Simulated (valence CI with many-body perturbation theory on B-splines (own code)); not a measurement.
Values are calculated unless marked as measured or tabulated.
From CI to CI+MBPT in Hs³⁷⁺

Method: relativistic CI+MBPT: three valence electrons over a frozen Dirac-Fock core [Xe] 4f14, radial functions for each j: 9 s, 9 p, 10 d, 8 f, 5 g, 3 h, 1 i, with the one-electron correlation potential Σ1 (screened to all orders), the two-electron term Σ2, the three-electron term Σ3, Breit, model QED; selected single and double excitations, second order for the rest (own B-spline code, finite nucleus).

No measured spectrum was set against this ion. As an estimate, large intervals hold to a few tenths of a per cent, small ones and those within an open d or f shell to about a per cent. Only levels of the ground parity were solved; by the run's estimate the other parity begins above the list, which can be wrong where configurations are misplaced.

Each rung adds one term. CI alone is the Dirac-Coulomb CI over the frozen core; QED comes last and gives the full result, which names the levels. Energies are above (5d3/2^3) J=3/2 on the same rung, in cm⁻¹.

Levels are named by their leading jj configuration (3d3/2^4 stands for four electrons in 3d with j = 3/2), which in mixed levels can hold well under half, so a name can repeat and another be missing. Letters in brackets count levels of one name in rising energy.

| Level | CI alone |
| --- | --- |
| (5d3/2^2 5d5/2) J=5/2 [a] | 239252 |
| (5d3/2^2 5d5/2) J=3/2 | 252260 |
| (5d3/2^2 5d5/2) J=9/2 | 268113 |
| (5d3/2^2 5d5/2) J=1/2 | 266197 |
| (5d3/2^2 5d5/2) J=7/2 | 267726 |
| (5d3/2^2 5d5/2) J=5/2 [b] | 325287 |
| (5d3/2 5d5/2^2) J=7/2 [a] | 500411 |
| (5d3/2 5d5/2^2) J=9/2 | 515008 |
| (5d3/2 5d5/2^2) J=3/2 [a] | 522370 |
| (5d3/2 5d5/2^2) J=1/2 | 529823 |
| (5d3/2 5d5/2^2) J=5/2 [a] | 532620 |
| (5d3/2 5d5/2^2) J=11/2 | 540279 |
| (5d3/2 5d5/2^2) J=5/2 [b] | 557805 |
| (5d3/2 5d5/2^2) J=7/2 [b] | 558731 |
| (5d3/2 5d5/2^2) J=3/2 [b] | 605209 |
| (5d5/2^3) J=9/2 | 774871 |

What do these energies become with core correlation, Breit and QED?

(5d3/2^2 5d5/2) J=5/2 [a] 238920 (-333); (5d3/2^2 5d5/2) J=3/2 251755 (-505); (5d3/2^2 5d5/2) J=9/2 265271 (-2842); (5d3/2^2 5d5/2) J=1/2 265396 (-801); (5d3/2^2 5d5/2) J=7/2 265532 (-2193); (5d3/2^2 5d5/2) J=5/2 [b] 322633 (-2654); (5d3/2 5d5/2^2) J=7/2 [a] 499656 (-756); (5d3/2 5d5/2^2) J=9/2 513028 (-1981); (5d3/2 5d5/2^2) J=3/2 [a] 522201 (-168); (5d3/2 5d5/2^2) J=1/2 529471 (-352); (5d3/2 5d5/2^2) J=5/2 [a] 530514 (-2106); (5d3/2 5d5/2^2) J=11/2 536240 (-4040); (5d3/2 5d5/2^2) J=5/2 [b] 555200 (-2605); (5d3/2 5d5/2^2) J=7/2 [b] 555307 (-3424); (5d3/2 5d5/2^2) J=3/2 [b] 604022 (-1188); (5d5/2^3) J=9/2 773527 (-1344).

How does the ionisation energy move along the ladder, and which term matters most?

CI alone 1292.8, + Σ1 1295.5, + Σ2 1296.8, + Σ3 1296.8, + Breit 1295.7, + QED 1295.8 eV. The largest step is Σ1, 2.6 eV. NIST lists 1294 ± 4 eV (theoretical).

Run time: the calculation behind this took 56 s on one thread of Intel Xeon 6975P-C (Granite Rapids). The host was shared with other jobs.
